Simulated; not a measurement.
Correlation energies from several functionals, in hartree. Species: B4+ 1s1; Mc [Rn] 5f14 6d10 7s2 7p3; Mn [Ar] 3d5 4s2; O4+ [He] 2s2; Tc+ [Kr] 4d5 5s1. Method: non-relativistic Kohn-Sham, r2SCAN, spin-polarised, spherical densities, point nucleus; meta-GGA in the generalised Kohn-Sham scheme; computed with a radial shooting solver on a logarithmic mesh with Libxc functionals. Every spin shell is full or empty, so the densities are truly spherical. Functionals are evaluated on that one density, not self-consistently.

\begin{tabular}{lrrrrr}
functional & B4+ & Mc & Mn & O4+ & Tc+ \\ \hline
PW92 & -0.040591 & -12.517 & -2.0520 & -0.30769 & -3.8814 \\
PZ & -0.040797 & -12.534 & -2.0411 & -0.30713 & -3.8731 \\
Wigner & 0 & -6.1781 & -1.2113 & -0.20650 & -2.0915 \\
PBE & -0.0062258 & -7.6202 & -1.0429 & -0.10122 & -2.1193 \\
TPSS & 0 & -7.6123 & -1.0472 & -0.10304 & -2.1172 \\
revTPSS & 0 & -7.6651 & -1.0689 & -0.10763 & -2.1438 \\
SCAN & 0 & -7.6641 & -1.0570 & -0.10253 & -2.1174 \\
B95 & 0 & -9.5387 & -1.2334 & -0.13231 & -2.5577 \\
Tao-Mo & 0 & -7.4865 & -0.98309 & -0.079463 & -2.0368 \\
\end{tabular}

Time and hardware: 5 timed runs behind this needed 0.09 to 0.5 s of wall time each (median 0.27 s), on one thread (processor not recorded).
